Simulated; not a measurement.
The gradient vanishes at this geometry of CH9NSi2, reached from a start meant as CH9NSi2.

```xyz
13

C      0.1697    -1.0507     0.4646
N     -1.0349    -0.5378    -0.1640
Si    -1.4519     1.1212    -0.3475
Si     1.7803    -0.1765    -0.0011
H     -2.7792     1.1440    -1.0139
H     -1.5474     1.8946     0.9278
H     -0.4340     1.8049    -1.1893
H     -1.8149    -1.1727    -0.0860
H      0.3208    -2.0960     0.1673
H      0.1125    -1.0572     1.5650
H      2.8817    -0.9105     0.6780
H      1.7951     1.2346     0.4694
H      2.0021    -0.1980    -1.4701
```
Charge 0, spin multiplicity 1.

### Question
A frequency calculation with PBE0/def2-TZVP, restricted as run follows. What does it show?

### Answer
Minimum. Modes (cm⁻¹): 74, 110, 161, 218, 260, 422 (the lowest ones). Another start of this set ends 25.27 kJ/mol lower at this level (the intended structure, SMILES CN[SiH2][SiH3]; C1).
